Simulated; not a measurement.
Reactions of `O=C[SiH](O)CO`.

Isolated molecules relaxed with PBE0-D4/def2-TZVP; ΔE leaves out vibrations. CCSD(T)/CBS is the MP2 limit (def2-TZVPP, def2-QZVPP) plus CCSD(T) − MP2 in def2-TZVPP, frozen cores. This one scheme is used for every species. Elements past krypton have def2 core potentials. For Sn outer-core shells are correlated without core-valence functions, which leaves a few kJ/mol of doubt a bond. One conformer a species, not always the lowest.

Task: Order these by ΔE at CCSD(T)/CBS, lowest first. (An estimate is asked.)
A. `O=C[SiH](O)CO` + `NC=O` → `NC(=O)C=O` + `OC[SiH2]O`
B. `O=C[SiH](O)CO` + `NCF` → `O=CNCF` + `OC[SiH2]O`
C. `O=C[SiH](O)CO` + `[SnH4]` → `O=C[SiH](O)[SnH3]` + CH₃OH
D. `O=C[SiH](O)CO` + `FC1([SiH3])O[SiH2]1` → `OC[SiH](O)F` + `O=CC1([SiH3])O[SiH2]1`
E. `O=C[SiH](O)CO` + `BOCO` → `O=C[SiH](O)O` + `BOCCO`

Result: D (-2.72 eV), E (-1.60 eV), B (-0.40 eV), C (-0.22 eV), A (-0.08 eV).

Largest T1 diagnostic: 0.016, for `NC(=O)C=O`.

Wall-clock times of runs on species here: CCSD(T)/def2-TZVPP single point (15 runs), 1.8 s to 7.3 min each. They ran on 2 to 4 threads of various AMD EPYC, Arm Neoverse and Intel Xeon processors (where recorded). Some shared hosts; development build.
